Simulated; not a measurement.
Results at the PBE0-D4/def2-TZVP geometry: LUMO energy (ωB97M-V/def2-TZVPP) 1.82 eV; LUMO energy (PBE/def2-TZVPP) -0.53 eV; LUMO energy (PBE0/def2-TZVPP) 0.29 eV.

Each molecule was computed in one conformer, which needn't be the lowest.

Which molecule gave them?
A. `NC(N)(N)[SiH3]`
B. `CN[SiH](N)N`
C. `BrC1BC1`
D. `CC(F)C=N`

A. The others give `CN[SiH](N)N`: 2.45, 0.29, 1.10; `BrC1BC1`: 0.07, -2.93, -1.94; `CC(F)C=N`: 1.89, -1.43, -0.30.

Wall time of a run on species here: PBE0-D4/def2-TZVP vibrational analysis, 2.2 min. It ran on 2 threads of Arm Neoverse V2. Shared host; development build.
